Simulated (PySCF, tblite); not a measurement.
Isomers of C4H9N2PSi. Calculated harmonic vibrations of the isolated species, GFN2-xTB (tblite), most abundant isotopes, no scaling. The method is semi-empirical: single wavenumbers can be off by several per cent or more. Modes of hydrogen on phosphorus and silicon can be 10 to 20 % off. One conformer each.

Electronic energies: PBE0/pcSseg-1 single points on the GFN2-xTB geometries (PySCF, gas phase).

```tsv
SMILES	electronic energy, lowest = 0 (kcal/mol)
[H]/N=C\C(=C)/C=N/[SiH2]P	50.1
C[SiH](C)n1cpcn1	0.0
C=N[Si@@](N)(P)C#CC	30.1
```

How do GFN2-xTB zero-point energies change the relative energies?

| SMILES | ZPE (kcal/mol) | of it from modes above 1550 cm⁻¹ | electronic (kcal/mol) | with ZPE, lowest = 0 (kcal/mol) | lowest mode (cm⁻¹) | rings |
| --- | --- | --- | --- | --- | --- | --- |
| C[SiH](C)n1cpcn1 | 78.8 | 38.2 | 0.0 | 0.0 | 16 | 1 |
| C=N[Si@@](N)(P)C#CC | 75.0 | 43.8 | 30.1 | 26.3 | 19i | 0 |
| [H]/N=C\C(=C)/C=N/[SiH2]P | 73.1 | 42.2 | 50.1 | 44.4 | 25 | 0 |

The zero-point energies span 5.7 kcal/mol, from `[H]/N=C\C(=C)/C=N/[SiH2]P` to `C[SiH](C)n1cpcn1`. Slightly imaginary modes are left out of the zero-point energy: `C=N[Si@@](N)(P)C#CC` 19.0i cm⁻¹. The order is unchanged.

And how do the electronic energies of GFN2-xTB itself compare?

`C[SiH](C)n1cpcn1` 0.0; `C=N[Si@@](N)(P)C#CC` 43.7; `[H]/N=C\C(=C)/C=N/[SiH2]P` 38.6 kcal/mol, lowest = 0. Against the energies above, taken from the same isomer `C[SiH](C)n1cpcn1`, the largest difference is 13.6 kcal/mol.

Wall times with 17 atoms in the input: PBE0/pcSseg-1 NMR shielding in PySCF (3 runs), 31 to 68 s each. They ran on one thread of Arm Neoverse N1 or Intel Xeon Platinum 8488C. Each time covers all that its run computed. The hosts were shared with other jobs.
